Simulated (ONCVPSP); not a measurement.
## LDA (Perdew-Zunger) ONCV dataset for Hg, scalar-relativistic all-electron reference.

ONCVPSP 4.0.1 was run on this input:

```
# ATOM AND REFERENCE CONFIGURATION
# atsym  z   nc   nv     iexc    psfile
  Hg 80.00   12    2        3      upf
#
#   n    l    f
    1    0    2.00
    2    0    2.00
    2    1    6.00
    3    0    2.00
    3    1    6.00
    3    2   10.00
    4    0    2.00
    4    1    6.00
    4    2   10.00
    4    3   14.00
    5    0    2.00
    5    1    6.00
    5    2   10.00
    6    0    2.00
#
# PSEUDOPOTENTIAL AND OPTIMIZATION
# lmax
    2
#
#   l,   rc,      ep,       ncon, nbas, qcut
    0    2.20    0.00    4    8    2.90
    1    2.30    0.24    3    7    3.70
    2    2.20    0.00    3    8    7.40
#
# LOCAL POTENTIAL
# lloc, lpopt,  rc(5),   dvloc0
    0    5    2.20    0.00
#
# VANDERBILT-KLEINMAN-BYLANDER PROJECTORs
# l, nproj, debl
    0    0    3.90
    1    2    3.70
    2    3    0.50
#
# MODEL CORE CHARGE
# icmod, fcfact, rcfact
    3    3.00    1.05
#
# LOG DERIVATIVE ANALYSIS
# epsh1, epsh2, depsh
   -2.00    5.00    0.02
#
# OUTPUT GRID
# rlmax, drl
    6.00    0.01
#
# TEST CONFIGURATIONS
# ncnf
    4
# nvcnf
#   n    l    f
    2
    5    2   10.00
    6    0    1.00
#
    2
    5    2   10.00
    6    0    0.00
#
    2
    5    2    9.00
    6    0    0.00
#
    3
    5    2   10.00
    6    0    0.00
    6    1    1.00
#
```

Command:

```bash
oncvpsp.x < Hg.dat > Hg.out
```

Resulting log (shortened: citation, most of the input echo, consistency checks and plot data are left out):

```
ONCVPSP  (Optimized Norm-Conservinng Vanderbilt PSeudopotential)
scalar-relativistic version 4.0.1

#   n    l    f        energy (Ha)
    1    0    2.00    -3.0546725E+03
    2    0    2.00    -5.4143269E+02
    2    1    6.00    -4.6700705E+02
    3    0    2.00    -1.2847140E+02
    3    1    6.00    -1.0697498E+02
    3    2   10.00    -8.4339185E+01
    4    0    2.00    -2.8221965E+01
    4    1    6.00    -2.1173320E+01
    4    2   10.00    -1.2814246E+01
    4    3   14.00    -3.5402334E+00
    5    0    2.00    -4.3569966E+00
    5    1    6.00    -2.4533781E+00
    5    2   10.00    -3.7000232E-01
    6    0    2.00    -2.6219451E-01

Reference configufation results
  iterations    27
  all-electron total energy (Ha)   -1.96119834D+04

Begin loop to  construct optimized pseudo wave functions
and semi-local pseudopoentials for all angular momenta

Calculating optimized projector #   1

 for l=   0

    Fraction of norm inside rc  0.347671
    Optimizing pswf for qcut=   2.89 a_B^-1,  ecut=   4.19 Ha
    Residual kinetic energy error=  2.94D-03 Ha

    Energy error per electron        Cutoff
         Ha          eV             Ha
         0.01000     0.27211        3.27
         0.00100     0.02721        8.16
         0.00010     0.00272       30.59
         0.00001     0.00027       36.95

WARNING wellstate: moderately localized bound state found for n= 6 l=  1
WARNING scattering state with energy  0.05000000
WARNING will be used for the first projector

   Wellstate for l =  1  n =  6
     eigenvalue =   0.0500
     asymptotic potential =   0.5500
     half-point radius =  4.6987

   Wellstate for l =  1  n =  9
     eigenvalue =   3.7500
     asymptotic potential =   4.2500
     half-point radius =  4.4676

Calculating optimized projector #   1

 for l=   1

    Fraction of norm inside rc  0.216131
    Optimizing pswf for qcut=   3.70 a_B^-1,  ecut=   6.85 Ha
    Residual kinetic energy error=  1.72D-05 Ha

    Energy error per electron        Cutoff
         Ha          eV             Ha
         0.01000     0.27211        2.07
         0.00100     0.02721        4.32
         0.00010     0.00272        5.73
         0.00001     0.00027        9.58

Calculating optimized projector #   2

 for l=   1

    Fraction of norm inside rc  0.104489
    Optimizing pswf for qcut=   3.70 a_B^-1,  ecut=   6.85 Ha
    Residual kinetic energy error=  2.24D-02 Ha

    Energy error per electron        Cutoff
         Ha          eV             Ha
         0.01000     0.27211        7.44
         0.00100     0.02721       12.40
         0.00010     0.00272       29.87
         0.00001     0.00027       50.50

   Wellstate for l =  2  n =  6
     eigenvalue =   0.1300
     asymptotic potential =   0.6300
     half-point radius = 12.4950

   Wellstate for l =  2  n =  7
     eigenvalue =   0.6300
     asymptotic potential =   1.1300
     half-point radius =  7.6485

Calculating optimized projector #   1

 for l=   2

    Fraction of norm inside rc  0.869811
    Optimizing pswf for qcut=   7.40 a_B^-1,  ecut=  27.41 Ha
    Residual kinetic energy error=  9.68D-08 Ha

    Energy error per electron        Cutoff
         Ha          eV             Ha
         0.01000     0.27211       14.76
         0.00100     0.02721       18.43
         0.00010     0.00272       21.28
         0.00001     0.00027       23.52

Calculating optimized projector #   2

 for l=   2

    Fraction of norm inside rc  0.020074
    Optimizing pswf for qcut=   7.40 a_B^-1,  ecut=  27.41 Ha
    Residual kinetic energy error=  6.43D-09 Ha

    Energy error per electron        Cutoff
         Ha          eV             Ha
         0.01000     0.27211        8.56
         0.00100     0.02721       13.48
         0.00010     0.00272       17.50
         0.00001     0.00027       20.74

Calculating optimized projector #   3

 for l=   2

    Fraction of norm inside rc  0.055141
    Optimizing pswf for qcut=   7.40 a_B^-1,  ecut=  27.41 Ha
    Residual kinetic energy error=  4.49D-08 Ha

    Energy error per electron        Cutoff
         Ha          eV             Ha
         0.01000     0.27211       11.69
         0.00100     0.02721       16.10
         0.00010     0.00272       19.75
         0.00001     0.00027       22.55

Construct Vanderbilt / Kleinmman-Bylander projectors

B matrix Hermiticity error, ll=   1
   1   2    1.9153E-04

  Orthonormal projector coefficients  1.5934E+00  4.5192E-01

B matrix Hermiticity error, ll=   2
   1   2    2.3731E-05
   1   3   -8.1861E-05
   2   3    7.9914E-06

  Orthonormal projector coefficients -1.1320E+01 -5.2668E+00 -1.4018E+00

Model core correction analysis
  based on d2Exc/dn_idn_j

d2excae - all-electron derivatives

   -1.643845D-02   -8.901143D-03
   -8.900642D-03   -2.165764D-02

d2excps - pseudofunction derivatives with no core correction

   -2.624953D-02   -1.083570D-02
   -1.083444D-02   -2.237834D-02

rms 2nd derivative error    5.105358E-03

rmatch, rhocmatch    1.1603    6.3650

Teter function model core charge with specified parameters

d2excps - pseudofunction derivatives with core correction

   -2.359260D-02   -1.064517D-02
   -1.064484D-02   -2.235688D-02

rms 2nd derivative error    3.799823E-03

Pseudoatom total energy  -41.340100

Diagnostic tests using Vanderbilt-Kleinman-Bylander pseudopotentials
  1 or more projectors used as specified by nproj input data

   l    rcore       rmatch      e in        delta e   norm test  slope test

   0   2.2007406   2.2675598  -0.2621945  -0.0000011   0.9999998   1.0000307

   1   2.3086213   2.3787161   0.0500000  -0.0000596   1.0000592   1.0000592
   1   2.3086213   2.3787161   3.7500000  -0.0001723   1.0003604   1.0003604

   2   2.2007406   2.2675598  -0.3700023  -0.0000047   1.0001220   1.0001240
   2   2.2007406   2.2675598   0.1299977  -0.0000009   1.0002194   1.0002194
   2   2.2007406   2.2675598   0.6299977   0.0000030   1.0002434   1.0002434

 Testing for bound ghosts
   n   l    E NL Schr. Eq   E Basis Diag.   E Cutoff

   2   1       -0.043710       -0.017743     41.23

   3   2       -0.370007       -0.369869     91.72

 Testing for highly-localized positive-energy ghosts
       l    <radius>/rc     E Basis Diag.   E Cutoff

Test configuration 0

   n   l     f        eae           eps        diff
   1   0  2.0000-3054.67254090
   2   0  2.0000 -541.43269213
   2   1  6.0000 -467.00705068
   3   0  2.0000 -128.47139720
   3   1  6.0000 -106.97498039
   3   2 10.0000  -84.33918468
   4   0  2.0000  -28.22196513
   4   1  6.0000  -21.17331960
   4   2 10.0000  -12.81424586
   4   3 14.0000   -3.54023344
   5   0  2.0000   -4.35699656
   5   1  6.0000   -2.45337811
   5   2 10.0000   -0.37000232   -0.37000700   -4.68D-06
   6   0  2.0000   -0.26219451   -0.26219563   -1.12D-06

    Total energies and differences
      AE_ref= -1.96119834D+04  AE_tst= -1.96119834D+04  dif=  0.00D+00
      PS_ref= -4.13400996D+01  PS_tst= -4.13400996D+01  dif= -1.57D-10
      PSP excitation error=  1.57D-10

Test configuration 1

   n   l     f        eae           eps        diff
   1   0  2.0000-3055.00897232
   2   0  2.0000 -541.76654232
   2   1  6.0000 -467.34096335
   3   0  2.0000 -128.80584387
   3   1  6.0000 -107.30942992
   3   2 10.0000  -84.67339151
   4   0  2.0000  -28.55678498
   4   1  6.0000  -21.50814349
   4   2 10.0000  -13.14900753
   4   3 14.0000   -3.87505010
   5   0  2.0000   -4.69270049
   5   1  6.0000   -2.78995217
   5   2 10.0000   -0.70192625   -0.70111271    8.14D-04
   6   0  1.0000   -0.55533044   -0.55533113   -6.86D-07

    Total energies and differences
      AE_ref= -1.96119834D+04  AE_tst= -1.96115774D+04  dif=  4.06D-01
      PS_ref= -4.13400996D+01  PS_tst= -4.09339570D+01  dif=  4.06D-01
      PSP excitation error= -1.43D-04

Test configuration 2

   n   l     f        eae           eps        diff
   1   0  2.0000-3055.38572777
   2   0  2.0000 -542.13973301
   2   1  6.0000 -467.71424793
   3   0  2.0000 -129.17954790
   3   1  6.0000 -107.68313660
   3   2 10.0000  -85.04681127
   4   0  2.0000  -28.93076958
   4   1  6.0000  -21.88210696
   4   2 10.0000  -13.52285810
   4   3 14.0000   -4.24888491
   5   0  2.0000   -5.06669775
   5   1  6.0000   -3.16434101
   5   2 10.0000   -1.06838216   -1.06659255    1.79D-03

    Total energies and differences
      AE_ref= -1.96119834D+04  AE_tst= -1.96108646D+04  dif=  1.12D+00
      PS_ref= -4.13400996D+01  PS_tst= -4.02209294D+01  dif=  1.12D+00
      PSP excitation error= -3.74D-04

Test configuration 3

   n   l     f        eae           eps        diff
   1   0  2.0000-3055.95058797
   2   0  2.0000 -542.70636514
   2   1  6.0000 -468.28086544
   3   0  2.0000 -129.74361333
   3   1  6.0000 -108.24718835
   3   2 10.0000  -85.61137011
   4   0  2.0000  -29.49308267
   4   1  6.0000  -22.44423958
   4   2 10.0000  -14.08484199
   4   3 14.0000   -4.81007480
   5   0  2.0000   -5.61790513
   5   1  6.0000   -3.70614402
   5   2  9.0000   -1.57144955   -1.57016569    1.28D-03

    Total energies and differences
      AE_ref= -1.96119834D+04  AE_tst= -1.96095485D+04  dif=  2.43D+00
      PS_ref= -4.13400996D+01  PS_tst= -3.89061169D+01  dif=  2.43D+00
      PSP excitation error=  8.98D-04

Test configuration 4

   n   l     f        eae           eps        diff
   1   0  2.0000-3055.07811806
   2   0  2.0000 -541.83432371
   2   1  6.0000 -467.40868995
   3   0  2.0000 -128.87419045
   3   1  6.0000 -107.37776304
   3   2 10.0000  -84.74158496
   4   0  2.0000  -28.62540586
   4   1  6.0000  -21.57675268
   4   2 10.0000  -13.21756443
   4   3 14.0000   -3.94361450
   5   0  2.0000   -4.76139731
   5   1  6.0000   -2.85864080
   5   2 10.0000   -0.76612512   -0.76585160    2.74D-04
   6   1  1.0000   -0.31963081   -0.31960227    2.85D-05

    Total energies and differences
      AE_ref= -1.96119834D+04  AE_tst= -1.96113003D+04  dif=  6.83D-01
      PS_ref= -4.13400996D+01  PS_tst= -4.06569325D+01  dif=  6.83D-01
      PSP excitation error= -1.18D-04
```

The run took about 4.2 s on one core of a shared server CPU.
